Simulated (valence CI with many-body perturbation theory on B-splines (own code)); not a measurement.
Results of a calculation; reference values are marked as such.
Md⁸⁸⁺: what the settings do

Method: relativistic CI+MBPT: three valence electrons over a frozen Dirac-Fock core [Ne], a basis of 6 s, 6 p, 5 d, 3 f, 1 g functions for each j, with the one-electron correlation potential Σ1 (screened to all orders), the two-electron term Σ2, the three-electron term Σ3, Breit, model QED; selected single and double excitations, second order for the rest, scaled by the run's own slope (own B-spline code, finite nucleus).

No measured spectrum was set against this ion. As an estimate, large intervals hold to a few tenths of a per cent, small ones and those within an open d or f shell to about a per cent.

The reference run has the lowest level (3s^2 3p1/2) J=1/2 and an ionisation energy of 14785.3 eV. Its largest variational space holds 2876 state functions.

Levels are named by their leading jj configuration (3d3/2^4 stands for four electrons in 3d with j = 3/2), which in mixed levels can hold well under half, so a name can repeat and another be missing. Letters in brackets count levels of one name in rising energy.

```
                     Level  Reference (cm⁻¹)  Shift (cm⁻¹)
        (3s 3p1/2^2) J=1/2           2305910       -116704
        (3s^2 3p3/2) J=3/2          13800900       +151230
(3s 3p1/2 3p3/2) J=3/2 [a]          15707400        +41413
    (3s 3p1/2 3p3/2) J=5/2          15936800        +58804
(3s 3p1/2 3p3/2) J=3/2 [b]          16111200        +79900
    (3s 3p1/2 3p3/2) J=1/2          16302300        +39158
        (3s^2 3d3/2) J=3/2          16696800       +125834
(3s 3p1/2 3d3/2) J=3/2 [a]          18206500        +32009
    (3s 3p1/2 3d3/2) J=5/2          18454900        +64416
     (3p1/2^2 3p3/2) J=3/2          18467300        -25047
    (3s 3p1/2 3d3/2) J=1/2          18807600        +41281
(3s 3p1/2 3d3/2) J=3/2 [b]          18980500        +20032
```

The ionisation energy moves by +33.2 eV.

Task: Which of these changes was made?
A. Breit term on → off; shift of the energy in Σ1 (hartree) 0 → -138.017
B. three-electron term on → off
C. Davidson tolerance 2e-05 → 0.03

Result: A. Breit term on → off; shift of the energy in Σ1 (hartree) 0 → -138.017.

Cost: 3 timed runs behind this needed 7.7 to 9.5 s of wall time each, on one thread of Intel Xeon Platinum 8488C (Sapphire Rapids). The hosts were shared with other jobs.
